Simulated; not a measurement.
Effect of the nuclear size on neutral roentgenium, [Rn] 5f14 6d10 7s1. Method: Dirac Kohn-Sham, exchange-only LDA, spin-unpolarised, spherical densities, finite nucleus; Fermi nuclear charge, rms radius 6.05 fm; computed with a radial shooting solver on a logarithmic mesh with Libxc functionals. The rms radius is varied about that value; shifts are against it.

| rms radius (fm) | total energy shift (eV) | density at nucleus (e/bohr^3) | 1s1/2 shift (meV) | 2s1/2 shift (meV) | 6s1/2 shift (meV) | 6p1/2 shift (meV) | 7s1/2 shift (meV) | 6d5/2 shift (meV) | 7p1/2 (empty) shift (meV) |
|---|---|---|---|---|---|---|---|---|---|
| 5.2836 | -580 | 3.599e+07 | -208000 | -43700 | -217 | -31.0 | -22.2 | 3.99 | -0.771 |
| 5.4651 | -444 | 3.491e+07 | -159000 | -33400 | -166 | -23.7 | -17.0 | 3.05 | -0.590 |
| 6.0522 | 0 | 3.183e+07 | 0.000 | 0.000 | 0.000 | 0.000 | 0.000 | 0.000 | 0.000 |
| 6.4759 | 323 | 2.994e+07 | 116000 | 24300 | 121 | 17.3 | 12.3 | -2.22 | 0.433 |
| 6.6574 | 462 | 2.92e+07 | 165000 | 34800 | 172 | 24.8 | 17.6 | -3.18 | 0.620 |

Slopes of the eigenvalues against <r^2> in GHz/fm^2, as finite differences over the two radii next to the reference (eigenvalue slopes, not the field-shift constants of lines): 1s1/2 5500000, 2s1/2 1160000, 6s1/2 5740, 6p1/2 823, 7s1/2 587, 6d5/2 -106, 7p1/2 (empty) 20.5.

Time and hardware: 5 timed runs behind this needed 0.28 to 0.3 s of wall time each (median 0.28 s), on one thread (processor not recorded).
